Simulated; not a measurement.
Results of a calculation; reference values are marked as such.
Species: U2+. Configuration: [Rn] 5f4 (the NIST ground configuration).

Code: a radial shooting solver on a logarithmic mesh with Libxc functionals. Model: scalar-relativistic Kohn-Sham, LDA (Slater exchange, Perdew-Wang correlation), spin-unpolarised, spherical densities, finite nucleus; Fermi nuclear charge, rms radius 5.8571 fm.

Energy parts (eV):
total: -760472.51
kinetic: 892781.72
electron-nucleus: -1923241.24
Hartree: 282443.09
exchange-correlation: -12456.08

Orbitals (lengths in bohr, moments of r in powers of bohr; <r^-3> diverges for s and p1/2; r(max) is where P^2 peaks):
| orbital | occ. | eigenvalue (eV) | <r^-3> | r(max) | <r^2> |
|---|---|---|---|---|---|
| 1s | 2 | -115843.4 | - | 0.008138 | 0.0002623 |
| 2s | 2 | -21671.56 | - | 0.04835 | 0.003917 |
| 2p | 6 | -18028.52 | 47450 | 0.04128 | 0.003498 |
| 3s | 2 | -5478.235 | - | 0.1368 | 0.02509 |
| 3p | 6 | -4466.316 | 11510 | 0.1395 | 0.02687 |
| 3d | 10 | -3583.384 | 1280 | 0.1140 | 0.02237 |
| 4s | 2 | -1401.518 | - | 0.3046 | 0.1159 |
| 4p | 6 | -1070.680 | 3026 | 0.3255 | 0.1353 |
| 4d | 10 | -736.4095 | 306.7 | 0.3286 | 0.1476 |
| 4f | 14 | -381.8003 | 68.46 | 0.2852 | 0.1473 |
| 5s | 2 | -318.5967 | - | 0.6329 | 0.4975 |
| 5p | 6 | -216.0108 | 718.1 | 0.7035 | 0.6344 |
| 5d | 10 | -108.0484 | 58.78 | 0.7973 | 0.8923 |
| 6s | 2 | -58.3215 | - | 1.355 | 2.460 |
| 6p | 6 | -34.2839 | 111.1 | 1.628 | 3.796 |
| 5f | 4 | -13.6004 | 5.069 | 1.078 | 2.969 |

The highest occupied level is 5f at -13.600 eV. The electron density at the nucleus is 6.736e+06 e/bohr^3 (large components only). Summed over all electrons, <r^2> = 58.35 bohr^2, which gives a Langevin (diamagnetic) susceptibility term of -46.2 x 10^-6 cm^3/mol. The density falls to 0.001 e/bohr^3 at r = 3.84 bohr.

Cost: the run behind this took 0.81 s on one thread (processor not recorded).
